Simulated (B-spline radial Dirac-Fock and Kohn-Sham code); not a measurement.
# The N5-O23O23 Auger spectrum of Bk²⁺

System: the Bk²⁺ ion in the configuration [Rn] 5f9, inside a Watson sphere of charge -2 and radius 2.7 Å (a model of the Madelung potential; inside it an electron's potential energy is raised by 10.7 eV).

Calculated with a radial atomic solver, using Dirac-Fock ΔSCF + Breit + QED. The two-hole levels come from diagonalising the Coulomb interaction among the jj configurations; intensities are independent-particle Coulomb rates. Kinetic energies are from the vacuum level. Electron correlation is not included. Open outer shells are spectators and are not coupled to the holes.

```csv
kinetic energy (eV),J,leading jj holes (weight),leading LS term (weight)
215.5,0,O2O2 (1.00),³P0 (0.63)
294.9,2,O2O3 (1.00),¹D2 (0.69)
297.9,1,O2O3 (1.00),³P1 (1.00)
368.8,0,O3O3 (1.00),¹S0 (0.63)
374.7,2,O3O3 (1.00),³P2 (0.69)
```

The intensity is shared as follows: 294.9 eV 70.0 %, 374.7 eV 19.5 %, 215.5 eV 6.3 %, 297.9 eV 2.5 %, 368.8 eV 1.6 %.

The strongest line, by its leading LS label ¹D2, lies at 294.9 eV. The mean weight of the leading component is 1.00 in jj and 0.73 in LS coupling, so jj labels describe these levels better.
